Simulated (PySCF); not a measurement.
# Correlation energy of Rn⁵⁸⁺ (radon, charge +58)

[Ar] 3d10, closed-shell 1S. Computed with PySCF 2.14 in an even-tempered Gaussian basis (17 s from 16 bohr⁻², ratio 2.5; 13 p from 20 bohr⁻², ratio 2.5; 7 d from 20 bohr⁻², ratio 2.5; 4 f from 84 bohr⁻², ratio 2.7; 3 g from 130 bohr⁻², ratio 2.7), with the spin-free X2C one-electron Hamiltonian (Gaussian nucleus). Frozen: [Ne]; 18 electrons correlated; the 27 highest virtual orbitals of each spin left out.

```json
{"level": "CCSD", "correlation energy (mhartree)": "-780.85"}
{"level": "(T)", "correlation energy (mhartree)": "-0.36"}
{"level": "CCSD(T)", "correlation energy (mhartree)": "-781.21"}
```

Diagnostics: T1 = 8.4e-05, D1 = 0.0001, largest double amplitude 0.003.

**Question.** Is a single reference adequate?

**Answer.** Yes, within this model without spin-orbit coupling: T1 lies below 0.03 and no double amplitude reaches 0.07.

At this charge the one-electron X2C treatment keeps the bare 1/r₁₂, with no two-electron picture change or Breit term. The effect here is smaller than on the frozen 1s shell; and a scalar Hamiltonian misses the large spin-orbit splitting of the p shells, which matters for ns² → np² pairs.

Run time: the PySCF run behind this took 51 s of wall time on one thread of Arm Neoverse V2. The host was shared with other jobs, which can slow a run. Work shared with other runs, such as the integrals, isn't counted.
